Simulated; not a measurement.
Species: Es III. Configuration: [Rn] 5f11 (the NIST ground configuration). Calculated with a radial shooting solver on a logarithmic mesh with Libxc functionals: scalar-relativistic Kohn-Sham, BLYP, spin-polarised, spherical densities, finite nucleus; open shells are filled with parallel spins first (spin-orbit coupling, left out, can overturn this in heavy ions); Fermi nuclear charge, rms radius 5.85 fm (estimated from 0.836 A^(1/3) + 0.57 fm).

Unscreened Slater integrals over Kohn-Sham orbitals (hartree). They are taken over the spin-up orbitals.

\begin{tabular}{lr}
integral & value \\ \hline
F0(5f,5f) & 0.80628 \\
F2(5f,5f) & 0.39479 \\
F4(5f,5f) & 0.25626 \\
F6(5f,5f) & 0.18766 \\
F0(5f,6p) & 0.63179 \\
F2(5f,6p) & 0.27410 \\
G2(5f,6p) & 0.17958 \\
G4(5f,6p) & 0.13169 \\
F0(5f,6s) & 0.74084 \\
G3(5f,6s) & 0.22929 \\
F0(6p,6p) & 0.55722 \\
F2(6p,6p) & 0.30356 \\
F0(6p,6s) & 0.61522 \\
G1(6p,6s) & 0.37305 \\
F0(6s,6s) & 0.70541 \\
\end{tabular}

Derived for the open shells (J is the average intra-shell exchange parameter used in DFT+U). 5f: F4/F2 = 0.649, F6/F2 = 0.475, J = (286 F2 + 195 F4 + 250 F6)/6435 = 0.03260 hartree.

Cost: the run behind this took 0.47 s of wall time on one thread (processor not recorded).
